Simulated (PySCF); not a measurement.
# Field gradients at the hydrogen positions

C8H6.
SMILES with atom numbers: `[CH:1]#[C:2][C:3]1=[CH:4][C@@H:5]([C:6]#[CH:7])[CH2:8]1` (hydrogens: H9 on C1; H10 on C4; H11 on C5; H12 on C7; H13, H14 on C8)

Structure used (GFN2-xTB), in Å, numbered top down from 1:
```
atom  x, y, z in Å
C1     3.4568   -0.7549    0.0109
C2     2.2686   -0.5985    0.1077
C3     0.8822   -0.4298    0.1798
C4     0.0141   -0.0838    1.1395
C5    -1.1955   -0.2180    0.2426
C6    -1.9432    0.9945    0.0157
C7    -2.5326    2.0195   -0.1720
C8    -0.1832   -0.6079   -0.8781
H9     4.4955   -0.8858   -0.0557
H10    0.1035    0.2023    2.1707
H11   -1.8775   -1.0269    0.5219
H12   -3.0641    2.9087   -0.3356
H13   -0.1316    0.0995   -1.7039
H14   -0.2936   -1.6196   -1.2658
```

Level: B3LYP/pcJ-1 (PySCF, non-relativistic); Q(2H) = 0.00286 b; rigid geometry, the same for H and D, with no vibrational averaging.

Question: Rank these positions by the coupling χzz of a deuteron there, largest first.
A. H10 (vinylic hydrogen)
B. H11 (methine hydrogen)
C. H12 (alkyne hydrogen)
D. H13 (methylene hydrogen)

Answer: C (259 kHz), A (222 kHz), D (199 kHz), B (194 kHz).

What are Vzz, η and χzz (234.96 MHz × Q × Vzz) at all hydrogens?

```
atom  bonded to  bond length (Å)  Vzz (au)     η  χzz (kHz)
  H9         C1            1.049    0.3832  0.00        258
 H10         C4            1.074    0.3309  0.04        222
 H11         C5            1.094    0.2880  0.04        194
 H12         C7            1.049    0.3849  0.00        259
 H13         C8            1.089    0.2967  0.01        199
 H14         C8            1.089    0.2991  0.01        201
```

Isolated species at its GFN2-xTB geometry, gas phase. GFN2-xTB bond lengths can be off by several hundredths of an ångström, more for odd bonds, and the gradients follow them. The basis is small and wasn't made for field gradients, so the couplings can be 20 % off.

The B3LYP/pcJ-1 indirect spin-spin coupling run behind this (14 atoms in its input) took 55 s of wall time on one thread (processor not recorded).
